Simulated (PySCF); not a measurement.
**The 13-electron isoelectronic series, non-relativistic**

Calculated with PySCF 2.14 from differences of total energies of unrestricted determinants, without spin-orbit coupling. Each ion has its own even-tempered basis scaled to its charge (19s12p5d5f4g for the first); frozen: 1s2. Ionisation energies in eV.

```tsv
ion	configuration	UHF	LDA	PBE	PBE0	r2SCAN	MP2 (outer shells)	NIST (with spin-orbit, Breit and QED)
Se²¹⁺	[Ne] 3s2 3p1 (2P)	881.83	883.38	883.64	883.46	883.45	882.40	887 ± 4 (s)
Ag³⁴⁺	[Ne] 3s2 3p1 (2P)	2096.8	2098.6	2099.3	2098.9	2098.7	2097.2	2131 ± 10 (s)
Bk⁸⁴⁺	[Ne] 3s2 3p1 (2P)	11533.9	11536.3	11538.7	11537.8	11536.8	11533.5	13300 ± 200 (t)
```

**Question.** Interpolate the row of Ba⁴³⁺.

**Answer.** configuration [Ne] 3s2 3p1 (2P); UHF 3237.5; LDA 3239.5; PBE 3240.4; PBE0 3240.0; r2SCAN 3239.6; MP2 (outer shells) 3237.8; NIST (with spin-orbit, Breit and QED) 3363 ± 4 (t).

Each ion has its own basis, which adds noise of up to about 0.1 % along the series.

NIST values marked (s) are semi-empirical, (t) theoretical. Open shells are high-spin determinants of the terms that Hund's rules give.

All relativistic terms are absent from the calculated values; where these lie close to NIST, scalar and spin-orbit shifts of opposite sign can cancel.
